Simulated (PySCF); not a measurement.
PySCF input file for F₂HOS, SMILES [OH+]=S(F)F, charge +1, B3LYP/def2-TZVPD. Coordinates come from a B3LYP-D3(BJ)/def2-SVP optimisation. The isomer is the one that the SMILES or the coordinates give; other isomers of the formula were not compared.

```python
import numpy as np
from pyscf import gto, scf, dft, lo
from pyscf.data import radii
from pyscf.prop.polarizability import rks as pol

mol = gto.M(
    atom='''
    O     1.41645489    0.16609766   -0.00000000
    S     0.00974155   -0.46379594    0.00000000
    F    -0.72346842    0.27454532   -1.16880824
    F    -0.72346842    0.27454532    1.16880824
    H     1.53492745    1.15013797   -0.00000000
    ''',
    basis='def2-TZVPD',
    charge=1,
    spin=0,
    symmetry=True,
    max_memory=1600,
    verbose=4,
)
mf = dft.RKS(mol, xc='b3lyp').density_fit(auxbasis='def2-universal-jkfit')
mf.grids.level = 3
mf.conv_tol = 1e-10
mf.max_cycle = 100
mf.kernel()
mf.analyze()

dm = mf.make_rdm1()
dma, dmb = (dm[0], dm[1]) if dm.ndim == 3 else (dm / 2, dm / 2)
S, Zs, sl = mol.intor('int1e_ovlp'), mol.atom_charges(), mol.aoslice_by_atom()[:, 2:]
def atom_sum(d, blocks=sl):
    return np.array([d[p0:p1].sum() for p0, p1 in blocks])
pop = {'Mulliken': (atom_sum(np.diag(dma @ S)), atom_sum(np.diag(dmb @ S)))}
for name, c in (('lowdin', lo.orth_ao(mol, 'lowdin', pre_orth_ao=None)), ('meta_lowdin', lo.orth_ao(mol, 'meta_lowdin'))):
    c = S @ c
    pop[name] = (atom_sum(np.diag(c.T @ dma @ c)), atom_sum(np.diag(c.T @ dmb @ c)))
orbo = mf.mo_coeff[:, mf.mo_occ > 0]
c = S @ lo.vec_lowdin(lo.iao.iao(mol, orbo), S)
ref = lo.iao.reference_mol(mol).aoslice_by_atom()[:, 2:]
pop['IAO'] = (atom_sum(np.diag(c.T @ dma @ c), ref), atom_sum(np.diag(c.T @ dmb @ c), ref))
for name, (a, b) in pop.items():
    print(name, 'charges', (Zs - a - b).round(4), 'spin', (a - b).round(4))
PS, RS = (dma + dmb) @ S, (dma - dmb) @ S
mayer = np.array([[(PS[a:b, c:d] * PS[c:d, a:b].T + RS[a:b, c:d] * RS[c:d, a:b].T).sum() for c, d in sl] for a, b in sl])
c = S @ lo.orth_ao(mol, 'lowdin', pre_orth_ao=None)
wa, wb = c.T @ dma @ c, c.T @ dmb @ c
wiberg = np.array([[2 * (wa[a:b, e:f]**2 + wb[a:b, e:f]**2).sum() for e, f in sl] for a, b in sl])
for i in range(mol.natm):
    for j in range(i):
        if max(mayer[i, j], wiberg[i, j]) > 0.1:
            print(f'bond order {mol.atom_symbol(j)}{j + 1}-{mol.atom_symbol(i)}{i + 1}: Mayer {mayer[i, j]:.3f}, Wiberg (Lowdin) {wiberg[i, j]:.3f}')
# multipoles about the centre of nuclear charge
Zn = np.array([gto.charge(mol.atom_pure_symbol(i)) for i in range(mol.natm)])
O = Zn @ mol.atom_coords() / Zn.sum()
R = mol.atom_coords() - O
with mol.with_common_orig(O):
    r, rr = mol.intor('int1e_r'), mol.intor('int1e_rr').reshape(3, 3, mol.nao, mol.nao)
dip = (Zs @ R - np.einsum('xij,ij->x', r, dma + dmb)) * 2.541746473
q2 = np.einsum('a,ax,ay->xy', Zs, R, R) - np.einsum('xyij,ij->xy', rr, dma + dmb)
quad = (1.5 * q2 - 0.5 * np.trace(q2) * np.eye(3)) * 1.3450342
print('dipole / D', dip.round(4), 'traceless quadrupole (Buckingham) / D A', quad.round(4))
# charges fitted to the electrostatic potential on shells of 1.4 to 2.0 van der Waals radii
rv = radii.VDW[Zn]
leb = dft.LebedevGrid.MakeAngularGrid(50)[:, :3]
pts = np.vstack([p for s in (1.4, 1.6, 1.8, 2.0) for i in range(mol.natm) for p in [mol.atom_coord(i) + s * rv[i] * leb]
                 for p in [p[(np.linalg.norm(p[:, None] - mol.atom_coords(), axis=2) >= s * rv - 1e-6).all(1)]]])
A = 1 / np.linalg.norm(pts[:, None] - mol.atom_coords(), axis=2)
V = A @ Zs - np.hstack([np.einsum('gij,ij->g', mol.intor('int1e_grids', grids=p), dma + dmb) for p in np.array_split(pts, 40)])
n = mol.natm
esp = np.linalg.solve(np.block([[A.T @ A, np.ones((n, 1))], [np.ones((1, n)), np.zeros((1, 1))]]), np.r_[A.T @ V, mol.charge])[:n]
print('ESP charges', esp.round(4))
p = pol.Polarizability(mf)
p.max_cycle_cphf = 60
try:
    alpha = p.polarizability()
except RuntimeError as err:
    print('polarisability failed:', err)
```

Program output:

```
PySCF version 2.14.0

[INPUT] verbose = 4
[INPUT] num. atoms = 5
[INPUT] num. electrons = 42
[INPUT] charge = 1
[INPUT] spin (= nelec alpha-beta = 2S) = 0
[INPUT] symmetry True subgroup None
[INPUT] Mole.unit = angstrom
[INPUT] Symbol           X                Y                Z      unit          X                Y                Z       unit  Magmom
[INPUT]  1 O      1.416454890000   0.166097660000   0.000000000000 AA    2.676711809901   0.313879087331   0.000000000000 Bohr   0.0
[INPUT]  2 S      0.009741550000  -0.463795940000   0.000000000000 AA    0.018408861529  -0.876447304285   0.000000000000 Bohr   0.0
[INPUT]  3 F     -0.723468420000   0.274545320000  -1.168808240000 AA   -1.367157173572   0.518815463581  -2.208727465735 Bohr   0.0
[INPUT]  4 F     -0.723468420000   0.274545320000   1.168808240000 AA   -1.367157173572   0.518815463581   2.208727465735 Bohr   0.0
[INPUT]  5 H      1.534927450000   1.150137970000   0.000000000000 AA    2.900592501577   2.173445768763   0.000000000000 Bohr   0.0

nuclear repulsion = 202.518883240706
point group symmetry = Cs
symmetry origin: [-8.34995265e-09 -1.31841360e-09  0.00000000e+00]
symmetry axis x: [ 1.00000000e+00 -8.38179573e-10 -1.16794090e-17]
symmetry axis y: [-8.38179573e-10 -1.00000000e+00  4.28843806e-18]
symmetry axis z: [0.00000000e+00 4.28843765e-18 1.00000000e+00]
num. orbitals of irrep A' = 105
num. orbitals of irrep A" = 70
number of shells = 63
number of NR pGTOs = 248
number of NR cGTOs = 175
basis = def2-TZVPD
ecp = {}


[settings echo left out]
init E= -674.59337008478
HOMO (A') = -0.377356603179337  LUMO (A") = -0.0725957541012328  gap/eV = 8.29297
cycle= 1 E= -673.326330856058  delta_E= 1.27  |g|= 0.999  |ddm|= 1.85
HOMO (A") = -0.618631887981621  LUMO (A") = -0.397422679372536  gap/eV = 6.01941
cycle= 2 E= -672.938673991676  delta_E= 0.388  |g|= 1.86  |ddm|= 1.53
HOMO (A') = -0.678569124836791  LUMO (A") = -0.340797678252272  gap/eV = 9.19123
cycle= 3 E= -673.500702911415  delta_E= -0.562  |g|= 0.101  |ddm|= 0.944
HOMO (A') = -0.668011679454573  LUMO (A") = -0.326853485582749  gap/eV = 9.28339
cycle= 4 E= -673.502159382884  delta_E= -0.00146  |g|= 0.0532  |ddm|= 0.089
HOMO (A') = -0.668151507476026  LUMO (A") = -0.328072743593577  gap/eV = 9.25401
cycle= 5 E= -673.502463546874  delta_E= -0.000304  |g|= 0.0318  |ddm|= 0.036
HOMO (A') = -0.668958269262191  LUMO (A") = -0.327974073905974  gap/eV = 9.27865
cycle= 6 E= -673.502621741301  delta_E= -0.000158  |g|= 0.00377  |ddm|= 0.0159
HOMO (A') = -0.668532636848917  LUMO (A") = -0.327605859232897  gap/eV = 9.27709
cycle= 7 E= -673.502624710096  delta_E= -2.97e-06  |g|= 0.000677  |ddm|= 0.00275
HOMO (A') = -0.668651442574415  LUMO (A") = -0.327730235555649  gap/eV = 9.27694
cycle= 8 E= -673.502624794726  delta_E= -8.46e-08  |g|= 0.000141  |ddm|= 0.000516
HOMO (A') = -0.668654593907354  LUMO (A") = -0.327727388092594  gap/eV = 9.27710
cycle= 9 E= -673.50262479907  delta_E= -4.34e-09  |g|= 2.33e-05  |ddm|= 0.000111
HOMO (A') = -0.668655745555099  LUMO (A") = -0.327729544599716  gap/eV = 9.27707
cycle= 10 E= -673.502624799183  delta_E= -1.13e-10  |g|= 4.96e-06  |ddm|= 2.14e-05
HOMO (A') = -0.66865556340012  LUMO (A") = -0.327729269864374  gap/eV = 9.27708
cycle= 11 E= -673.502624799185  delta_E= -1.59e-12  |g|= 2.1e-06  |ddm|= 4.4e-06
HOMO (A') = -0.668655487781194  LUMO (A") = -0.32772913978005  gap/eV = 9.27708
Extra cycle  E= -673.502624799187  delta_E= -1.59e-12  |g|= 3.21e-06  |ddm|= 2.71e-06
converged SCF energy = -673.502624799187
**** SCF Summaries ****
Total Energy =                        -673.502624799186606
Nuclear Repulsion Energy =             202.518883240705975
One-electron Energy =                -1321.974505093431389
Two-electron Energy =                  445.952997053538809
Two-electron Coulomb Energy =          501.261771901752638
DFT Exchange-Correlation Energy =      -55.308774848213815
HOMO-LUMO gap [eV] =                     9.277078459847980
Wave-function symmetry = A'
occupancy for each irrep:     A'   A"
                              14    7
**** MO energy ****
MO #1 (A' #1), energy= -89.4007233166768 occ= 2
MO #2 (A" #1), energy= -25.0176791948407 occ= 2
MO #3 (A' #2), energy= -25.017673860213 occ= 2
MO #4 (A' #3), energy= -19.5012244364028 occ= 2
MO #5 (A' #4), energy= -8.44730518079019 occ= 2
MO #6 (A" #2), energy= -6.41096987136476 occ= 2
MO #7 (A' #5), energy= -6.41081572085852 occ= 2
MO #8 (A' #6), energy= -6.40274263931316 occ= 2
MO #9 (A' #7), energy= -1.58088140272908 occ= 2
MO #10 (A" #3), energy= -1.52128716420235 occ= 2
MO #11 (A' #8), energy= -1.39933773101995 occ= 2
MO #12 (A' #9), energy= -1.05077327307987 occ= 2
MO #13 (A' #10), energy= -0.911434960046769 occ= 2
MO #14 (A" #4), energy= -0.871077313921109 occ= 2
MO #15 (A' #11), energy= -0.826926135812304 occ= 2
MO #16 (A' #12), energy= -0.782251518056532 occ= 2
MO #17 (A" #5), energy= -0.756035405166351 occ= 2
MO #18 (A" #6), energy= -0.728382378008533 occ= 2
[...]
MO #166 (A' #99), energy= 8.44871842359127 occ= 0
MO #167 (A' #100), energy= 8.5326459584637 occ= 0
MO #168 (A" #68), energy= 8.65926212069503 occ= 0
MO #169 (A' #101), energy= 8.88872556880533 occ= 0
MO #170 (A" #69), energy= 9.13096208678758 occ= 0
MO #171 (A' #102), energy= 9.18608476428064 occ= 0
MO #172 (A' #103), energy= 20.0343488903949 occ= 0
MO #173 (A' #104), energy= 43.456604392087 occ= 0
MO #174 (A' #105), energy= 56.7811987131591 occ= 0
MO #175 (A" #70), energy= 56.8058228273636 occ= 0
 ** Mulliken pop on meta-lowdin orthogonal AOs  **
 ** Mulliken pop  **
pop of  0 O 1s            1.99994
pop of  0 O 2s            1.64511
pop of  0 O 3s            0.00234
pop of  0 O 4s            0.00168
pop of  0 O 5s            0.00029
pop of  0 O 6s            0.00034
pop of  0 O 2px           1.51082
pop of  0 O 2py           1.50382
pop of  0 O 2pz           1.79866
pop of  0 O 3px           0.00391
pop of  0 O 3py           0.00586
pop of  0 O 3pz           0.00294
pop of  0 O 4px           0.00104
pop of  0 O 4py           0.00221
pop of  0 O 4pz           0.00161
pop of  0 O 5px           0.00146
pop of  0 O 5py           0.00086
pop of  0 O 5pz           0.00055
pop of  0 O 3dxy          0.00514
pop of  0 O 3dyz          0.00010
pop of  0 O 3dz^2         0.00452
pop of  0 O 3dxz          0.00557
pop of  0 O 3dx2-y2       0.00760
pop of  0 O 4dxy          0.00124
pop of  0 O 4dyz          0.00022
pop of  0 O 4dz^2         0.00089
pop of  0 O 4dxz          0.00112
pop of  0 O 4dx2-y2       0.00103
pop of  0 O 5dxy          0.00078
pop of  0 O 5dyz          0.00029
pop of  0 O 5dz^2         0.00045
pop of  0 O 5dxz          0.00047
pop of  0 O 5dx2-y2       0.00047
pop of  0 O 4f-3          0.00070
pop of  0 O 4f-2          0.00022
pop of  0 O 4f-1          0.00040
pop of  0 O 4f+0          0.00032
pop of  0 O 4f+1          0.00036
pop of  0 O 4f+2          0.00005
pop of  0 O 4f+3          0.00036
pop of  1 S 1s            1.99999
pop of  1 S 2s            1.99971
pop of  1 S 3s            1.60803
pop of  1 S 4s            0.01039
pop of  1 S 5s            0.00109
pop of  1 S 6s            0.00095
pop of  1 S 2px           1.99984
pop of  1 S 2py           1.99988
pop of  1 S 2pz           1.99983
pop of  1 S 3px           0.63142
pop of  1 S 3py           1.17974
pop of  1 S 3pz           0.64155
pop of  1 S 4px           0.01436
pop of  1 S 4py           0.01370
pop of  1 S 4pz           0.01486
pop of  1 S 5px           0.00749
pop of  1 S 5py           0.00132
pop of  1 S 5pz           0.00575
pop of  1 S 6px           0.00007
pop of  1 S 6py           0.00005
pop of  1 S 6pz           0.00003
pop of  1 S 7px           0.00006
pop of  1 S 7py           0.00008
pop of  1 S 7pz           0.00005
pop of  1 S 3dxy          0.02044
pop of  1 S 3dyz          0.01980
pop of  1 S 3dz^2         0.02368
pop of  1 S 3dxz          0.03078
pop of  1 S 3dx2-y2       0.02286
pop of  1 S 4dxy          0.00271
pop of  1 S 4dyz          0.00163
pop of  1 S 4dz^2         0.00341
pop of  1 S 4dxz          0.00526
pop of  1 S 4dx2-y2       0.00259
pop of  1 S 5dxy          0.00189
pop of  1 S 5dyz          0.00117
pop of  1 S 5dz^2         0.00105
pop of  1 S 5dxz          0.00103
pop of  1 S 5dx2-y2       0.00043
pop of  1 S 4f-3          0.00088
pop of  1 S 4f-2          0.00030
pop of  1 S 4f-1          0.00067
pop of  1 S 4f+0          0.00196
pop of  1 S 4f+1          0.00130
pop of  1 S 4f+2          0.00202
pop of  1 S 4f+3          0.00110
pop of  2 F 1s            1.99996
pop of  2 F 2s            1.89592
pop of  2 F 3s            0.00436
pop of  2 F 4s            0.00115
pop of  2 F 5s            0.00028
pop of  2 F 6s            0.00014
pop of  2 F 2px           1.82964
pop of  2 F 2py           1.83650
pop of  2 F 2pz           1.70605
pop of  2 F 3px           0.00216
pop of  2 F 3py           0.00328
pop of  2 F 3pz           0.00235
pop of  2 F 4px           0.00098
pop of  2 F 4py           0.00144
pop of  2 F 4pz           0.00127
pop of  2 F 5px           0.00071
pop of  2 F 5py           0.00096
pop of  2 F 5pz           0.00059
pop of  2 F 3dxy          0.00227
pop of  2 F 3dyz          0.00427
pop of  2 F 3dz^2         0.00409
pop of  2 F 3dxz          0.00447
pop of  2 F 3dx2-y2       0.00185
pop of  2 F 4dxy          0.00083
pop of  2 F 4dyz          0.00135
pop of  2 F 4dz^2         0.00137
pop of  2 F 4dxz          0.00142
pop of  2 F 4dx2-y2       0.00082
pop of  2 F 5dxy          0.00037
pop of  2 F 5dyz          0.00050
pop of  2 F 5dz^2         0.00024
pop of  2 F 5dxz          0.00041
pop of  2 F 5dx2-y2       0.00033
pop of  2 F 4f-3          0.00003
pop of  2 F 4f-2          0.00017
pop of  2 F 4f-1          0.00014
pop of  2 F 4f+0          0.00009
pop of  2 F 4f+1          0.00014
pop of  2 F 4f+2          0.00009
pop of  2 F 4f+3          0.00003
pop of  3 F 1s            1.99996
pop of  3 F 2s            1.89592
pop of  3 F 3s            0.00436
pop of  3 F 4s            0.00115
pop of  3 F 5s            0.00028
pop of  3 F 6s            0.00014
pop of  3 F 2px           1.82964
pop of  3 F 2py           1.83650
pop of  3 F 2pz           1.70605
pop of  3 F 3px           0.00216
pop of  3 F 3py           0.00328
pop of  3 F 3pz           0.00235
pop of  3 F 4px           0.00098
pop of  3 F 4py           0.00144
pop of  3 F 4pz           0.00127
pop of  3 F 5px           0.00071
pop of  3 F 5py           0.00096
pop of  3 F 5pz           0.00059
pop of  3 F 3dxy          0.00227
pop of  3 F 3dyz          0.00427
pop of  3 F 3dz^2         0.00409
pop of  3 F 3dxz          0.00447
pop of  3 F 3dx2-y2       0.00185
pop of  3 F 4dxy          0.00083
pop of  3 F 4dyz          0.00135
pop of  3 F 4dz^2         0.00137
pop of  3 F 4dxz          0.00142
pop of  3 F 4dx2-y2       0.00082
pop of  3 F 5dxy          0.00037
pop of  3 F 5dyz          0.00050
pop of  3 F 5dz^2         0.00024
pop of  3 F 5dxz          0.00041
pop of  3 F 5dx2-y2       0.00033
pop of  3 F 4f-3          0.00003
pop of  3 F 4f-2          0.00017
pop of  3 F 4f-1          0.00014
pop of  3 F 4f+0          0.00009
pop of  3 F 4f+1          0.00014
pop of  3 F 4f+2          0.00009
pop of  3 F 4f+3          0.00003
pop of  4 H 1s            0.55881
pop of  4 H 2s            0.00764
pop of  4 H 3s            0.00667
pop of  4 H 2px           0.00195
pop of  4 H 2py           0.00147
pop of  4 H 2pz           0.00067
pop of  4 H 3px           0.00236
pop of  4 H 3py           0.00044
pop of  4 H 3pz           0.00099
 [note: PySCF takes these on meta-Lowdin orbitals]
 ** Mulliken atomic charges  **
charge of    0O =     -0.51574
charge of    1S =      1.72281
charge of    2F =     -0.31304
charge of    3F =     -0.31304
charge of    4H =      0.41900

WARN: System has nonzero charge 1; the dipole moment is origin-dependent.
Location of origin: [0. 0. 0.]

Dipole moment(X, Y, Z, Debye):  1.72429,  0.31616,  0.00000
Mulliken charges [-0.3019  1.0767 -0.0944 -0.0944  0.414 ] spin [0. 0. 0. 0. 0.]
lowdin charges [-0.1364  1.2631 -0.147  -0.147   0.1674] spin [0. 0. 0. 0. 0.]
meta_lowdin charges [-0.5157  1.7228 -0.313  -0.313   0.419 ] spin [0. 0. 0. 0. 0.]
IAO charges [-0.5841  1.865  -0.3607 -0.3607  0.4405] spin [0. 0. 0. 0. 0.]
bond order O1-S2: Mayer 1.335, Wiberg (Lowdin) 2.099
bond order O1-F3: Mayer 0.046, Wiberg (Lowdin) 0.344
bond order S2-F3: Mayer 1.097, Wiberg (Lowdin) 1.957
bond order O1-F4: Mayer 0.046, Wiberg (Lowdin) 0.344
bond order S2-F4: Mayer 1.097, Wiberg (Lowdin) 1.957
bond order F3-F4: Mayer 0.027, Wiberg (Lowdin) 0.335
bond order O1-H5: Mayer 0.768, Wiberg (Lowdin) 1.054
bond order S2-H5: Mayer 0.058, Wiberg (Lowdin) 0.164
dipole / D [ 1.7243  0.3162 -0.    ] traceless quadrupole (Buckingham) / D A [[ 1.0658  5.6452  0.    ]
 [ 5.6452  2.3795  0.    ]
 [ 0.      0.     -3.4453]]
ESP charges [-0.2934  0.8863 -0.0316 -0.0316  0.4703]
Isotropic polarizability 24.2422962906
Polarizability anisotropy 5.29760722835
```

The calculation finished and met its thresholds. The printed polarizability anisotropy (bohr³) is formed from the diagonal elements only; it leaves out the xy element, 1.02 bohr³ in these axes, and so lies below the rotationally invariant anisotropy.
